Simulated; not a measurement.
Basis-set series for `COC(OC)OC`. Charge 0, multiplicity 1. The structure was optimised at the PBE0-D4/def2-TZVP level. It is one conformer, not always the lowest.

```tsv
functional	basis	functions	energy (Eh)	HOMO (eV)	LUMO (eV)
PBE0-D4	def2-SVP	148	-383.37809	-7.68	2.02
PBE0-D4	def2-TZVPP	357	-383.81824	-7.83	1.40
ωB97M-V	def2-SVP	148	-383.63331	-10.12	3.67
ωB97M-V	def2-TZVPP	357	-384.08976	-10.27	2.83
```

(1) Give the rows for def2-QZVPP. (An estimate is asked.)

Results:

(1) Computed: 
```tsv
functional	basis	functions	energy (Eh)	HOMO (eV)	LUMO (eV)
PBE0-D4	def2-QZVPP	699	-383.83938	-7.86	0.79
ωB97M-V	def2-QZVPP	699	-384.11034	-10.31	1.85
```

Positive LUMOs are unbound and depend on the basis.

Wall-clock time of a run on this molecule: PBE0-D4/def2-TZVP relaxation, 29 s. It ran on one NVIDIA H100 GPU, with 2 threads of AMD EPYC 7R13. Shared host and GPU; development build.
